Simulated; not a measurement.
`C#[C][Sn]([F])([C]#C)[C]#C`, relaxed with RKS PBE0-D4/def2-TZVP in the Gaussian-basis code of the program from a PBE-D4/def2-SVP geometry. The force threshold is 0.005 eV/Å; the program also tests the step.

The species carries charge 0 and has multiplicity 1. Sn takes the def2 core potential.

Start:

```xyz
11

C    -2.711    1.541    0.646
C    -1.570    1.115    0.501
Sn    0.364    0.389    0.253
F     1.562    1.682    1.093
C     0.650   -1.420    1.238
C     0.816   -2.486    1.823
C     0.908    0.286   -1.752
C     1.228    0.227   -2.936
H    -3.719    1.917    0.775
H     0.962   -3.427    2.339
H     1.510    0.177   -3.980
```

```
step  energy (eV)  largest force (eV/Å)  largest move (Å)
   1  -14807.1993                 1.711             0.000
   2  -14807.3344                 0.163             0.076
   3  -14807.3369                 0.025             0.006
   4  -14807.3370                 0.008             0.003
   5  -14807.3370                 0.003             0.004
```

End:

```xyz
11

C    -2.676    1.527    0.640
C    -1.556    1.107    0.497
Sn    0.348    0.375    0.244
F     1.518    1.639    1.066
C     0.645   -1.405    1.228
C     0.811   -2.453    1.799
C     0.901    0.285   -1.734
C     1.216    0.225   -2.895
H    -3.666    1.902    0.769
H     0.960   -3.378    2.307
H     1.499    0.175   -3.922
```

Run time 97 s (4 threads of an Intel Xeon on a shared host); peak host memory 1.1 GiB.
